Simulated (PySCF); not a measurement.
In(CO)Cl3, CCl3InO.
Geometry (PBE0-D3(BJ)/def2-SVP, Å), atoms numbered from 1 in this order:
```xyz
6
CCl3InO angstrom
In     0.1115   -0.1505   -0.9406
C     -0.1524    0.1923    1.5992
O     -0.3426    0.4138    2.6820
Cl     2.4264    0.0602   -1.0817
Cl    -1.1841    1.7535   -1.3096
Cl    -0.8587   -2.2694   -0.9493
```

Level of theory: TDDFT wB97X-D/def2-SVPD, vertical, gas phase, core orbitals frozen in the response, def2 core potentials past Kr in PySCF. Spin–orbit coupling is left out. Note that the optimisation stopped short of convergence; the values belong to its last geometry.

Q: What does the calculation give for the low-lying excited states?

A: 

```json
{"state": "S1", "λ (nm)": "224.9", "E (eV)": "5.51", "f": "0.0002", "main configurations (H = HOMO, L = LUMO)": "H→L (93%)"}
{"state": "S2", "λ (nm)": "218.4", "E (eV)": "5.68", "f": "0.0003", "main configurations (H = HOMO, L = LUMO)": "H-3→L (88%)"}
{"state": "S3", "λ (nm)": "217.6", "E (eV)": "5.70", "f": "0.0004", "main configurations (H = HOMO, L = LUMO)": "H-4→L (91%)"}
{"state": "S4", "λ (nm)": "216.2", "E (eV)": "5.74", "f": "0.068", "main configurations (H = HOMO, L = LUMO)": "H-2/H-1→L (≥78%)"}
{"state": "S5", "λ (nm)": "215.7", "E (eV)": "5.75", "f": "0.068", "main configurations (H = HOMO, L = LUMO)": "H-2/H-1→L (≥89%)"}
{"state": "S6", "λ (nm)": "207.5", "E (eV)": "5.98", "f": "0.054", "main configurations (H = HOMO, L = LUMO)": "H-5→L (93%)"}
{"state": "S7", "λ (nm)": "187.5", "E (eV)": "6.61", "f": "0.0006", "main configurations (H = HOMO, L = LUMO)": "H→L+1 (57%), H→L+2 (20%)"}
{"state": "S8", "λ (nm)": "186.9", "E (eV)": "6.63", "f": "0.0004", "main configurations (H = HOMO, L = LUMO)": "H→L+2 (47%), H→L+1 (26%), H-2/H-1→L+2 (≥15%)"}
{"state": "S9", "λ (nm)": "185.0", "E (eV)": "6.70", "f": "0.0008", "main configurations (H = HOMO, L = LUMO)": "H-4→L+1 (46%), H-3→L+1 (24%), H-2/H-1→L+1 (≥13%)"}
{"state": "S10", "λ (nm)": "184.5", "E (eV)": "6.72", "f": "0.0034", "main configurations (H = HOMO, L = LUMO)": "H-2/H-1→L+1 (≥34%), H-4→L+2 (17%), H-2/H-1→L+2 (≥12%)"}
```

Triplets, Tamm–Dancoff:

```
state  E (eV)  λ (nm)  main configurations (H = HOMO, L = LUMO)
   T1    5.17   239.7                                 H→L (91%)
   T2    5.23   237.1                          H-2/H-1→L (≥88%)
   T3    5.24   236.5                          H-2/H-1→L (≥88%)
   T4    5.36   231.5                               H-3→L (83%)
```

The lowest singlet lies at 5.51 eV (225 nm, ultraviolet) and is dark (f under 0.0005); its leading configuration is HOMO→LUMO (93%). The largest oscillator strength of a single state is 0.068. Löwdin shares by element: HOMO chlorine 100%; LUMO chlorine 57%, indium 35%. Weighted by f, the mean energy of these states is 5.83 eV. The listed states span 1.21 eV, and the widest gap between neighbours is 0.64 eV (S6 to S7). Orbital energies (eV): HOMO-3 -11.31, HOMO-2 -11.24, HOMO-1 -11.23, HOMO -11.12, LUMO -1.02, LUMO+1 -0.77, LUMO+2 -0.72. All these states lie below the vertical ionisation energy of 11.54 eV (ΔSCF). Orbitals of the list HOMO-3 to LUMO+2 that lie within 0.01 eV of each other are written together with a slash and their weights summed (≥ marks a lower bound); for degenerate orbitals outside that list single weights are arbitrary. The window holds the lowest 10 singlets.

The TDDFT wB97X-D/def2-SVPD run behind this (6 atoms in its input) needed 3.2 min on one thread (processor not recorded).
